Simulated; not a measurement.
Au I, 79 electrons, occupied as [Kr] 4d10 4f14 5s2 5p5.75 5d10 6s1 7s0.25 (fractional occupations, a model configuration).

All-electron calculation, Dirac Kohn-Sham, BLYP, spin-unpolarised, spherical densities, finite nucleus; open shells fill j = l - 1/2 first; Fermi nuclear charge, rms radius 5.4371 fm. Program: a radial shooting solver on a logarithmic mesh with Libxc functionals.

Energy parts (eV):
part                       energy
total                  -518222.03
kinetic                 594964.49
electron-nucleus      -1304732.08
Hartree                 201514.05
exchange-correlation     -9968.49

Orbitals (lengths in bohr, moments of r in powers of bohr):
orbital  occ.  eigenvalue (eV)      <r>   <1/r>
1s1/2       2        -80620.08  0.01687   95.68
2s1/2       2        -14216.41  0.07047   23.52
2p1/2       2        -13637.79  0.05798   23.49
2p3/2       4        -11801.77  0.06653   19.14
3s1/2       2        -3356.870   0.1833   8.634
3p1/2       2        -3095.597   0.1736   8.550
3p3/2       4        -2690.474   0.1893   7.416
3d3/2       4        -2254.818   0.1648   7.314
3d5/2       6        -2167.732   0.1696   7.056
4s1/2       2        -730.2756   0.4070   3.653
4p1/2       2        -618.6604   0.4094   3.544
4p3/2       4        -521.4690   0.4434   3.151
4d3/2       4        -338.4138   0.4519   2.948
4d5/2       6        -320.3138   0.4631   2.857
4f5/2       6         -85.5479   0.4951   2.481
4f7/2       8         -81.7343   0.5021   2.445
5s1/2       2        -110.4553   0.9267   1.480
5p1/2       2         -74.1681    1.002   1.352
5p3/2    3.75         -57.5595    1.101   1.206
5d3/2       4          -9.7446    1.547  0.8617
5d5/2       6          -8.1702    1.626  0.8206
6s1/2       1          -7.1331    2.790  0.4575
6p1/2       0          -2.1673    4.096  0.3143
6p3/2       0          -1.5526    4.886  0.2636
7s1/2    0.25          -0.6319    11.06  0.1115

The highest occupied level is 7s1/2 at -0.632 eV. The configuration is held as typed, so some empty levels lie below it. The electron density at the nucleus is 2.144e+06 e/bohr^3. The density falls to 0.001 e/bohr^3 at r = 4.21 bohr. Summed over all electrons, <r^2> = 92.97 bohr^2, which gives a Langevin (diamagnetic) susceptibility term of -73.6 x 10^-6 cm^3/mol.

Run time: the calculation behind this took 0.21 s of wall time on one thread (processor not recorded).
